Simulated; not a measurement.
`C#[C][Hf]([F])([C]#C)[C]#C`. The species carries charge 0 and has multiplicity 1. Hf: def2 effective core potential.

Cartesian coordinates in Å:
```
C -2.005 -0.014 -2.513
C -1.272 -0.281 -1.581
Hf 0.041 -0.735 0.086
F 0.147 -2.605 0.305
C 2.024 0.055 -0.311
C 3.129 0.509 -0.535
C -0.748 0.156 1.901
C -1.189 0.667 2.912
H -2.649 0.223 -3.331
H 4.099 0.909 -0.731
H -1.577 1.117 3.799
```

Task: List the harmonic frequencies (cm⁻¹, unscaled) at PBE0-D4/def2-TZVP. (Estimate.)

Result: The calculation gave: 57, 57, 59, 101, 102, 147, 200, 200, 222, 233, 233, 433, 436, 436, 661, 731, 731, 732, 737, 738, 738, 2085, 2085, 2089, 3449, 3449, 3449.

Task: Is this a minimum?

Result: Yes, all 27 modes are real.

Task: Give the ideal-gas thermochemistry at 298.15 K and 1 bar (rigid rotor, harmonic oscillator; point group C3v, symmetry number 3).

Result: Zero-point energy 147.1 kJ/mol; H(298) − E = 180.1 kJ/mol; entropy 452.0 J/(mol·K), of which translation 178.8, rotation 116.0, vibration 157.2; G(298) − E = 45.3 kJ/mol. Modes under 100 cm⁻¹ are hindered rotations or soft bends, so the harmonic entropy is rough.

Task: And at 400, 500, 600, 800 and 1000 K?

Result: 
```csv
T (K),H − E (kJ/mol),S (J/mol/K),G − E (kJ/mol)
400,197.4,501.8,-3.3
500,215.7,542.6,-55.6
600,235.0,577.7,-111.6
800,275.6,636.0,-233.2
1000,318.4,683.7,-365.3
```

Wall-clock times of runs on this molecule (11 atoms): PBE0-D4/def2-TZVP relaxation, 55 s; PBE0-D4/def2-TZVP vibrational analysis, 6.1 min. They ran on 4 threads of Arm Neoverse V1. The hosts were shared, and the program was a development build.
